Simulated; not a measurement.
Program: an electronic-structure code. Geometries: PBE0-D4/def2-TZVP. ΔE: electronic, gas phase. CCSD(T)/CBS is the MP2 limit (def2-TZVPP, def2-QZVPP) plus CCSD(T) − MP2 in def2-TZVPP, frozen cores. One conformer a species, not always the lowest.

Consider the ligand exchange at the Si–N bond: `N[SiH2]N[SiH](N)O` + `N=C(F)S` → `N=C(F)S[SiH2]N` + `N[SiH](N)O`.

```tsv
level	ΔE (kJ/mol)
CCSD(T)/def2-TZVPP	16.8
HF/CBS(def2)	12.2
```

**Question.** What does CCSD(T)/CBS give? (Best estimate.)

**Answer.** The calculation gave: +13.1 kJ/mol. The listed levels differ from it by 3.7, -0.9 kJ/mol.

Largest T1 diagnostic among the species: 0.014.

The D4 term adds +5.2 kJ/mol with B3LYP and +3.1 kJ/mol with PBE0; it sums over pairs of atoms, weighted by their polarisabilities, and B3LYP, whose exchange is more repulsive, gets the larger term.

B3LYP here is the variant with VWN-RPA as its local correlation; programs differ in this.

CCSD(T)/CBS has its own doubt, a few kJ/mol and more with outer-core shells, so smaller differences from it don't rank the levels.

Wall-clock times of runs on species here: PBE0-D4/def2-TZVP vibrational analysis (3 runs), 33 s to 6.3 min each. They ran on 2 to 4 threads of AMD EPYC 7R43 (where recorded). Some shared hosts; development build.
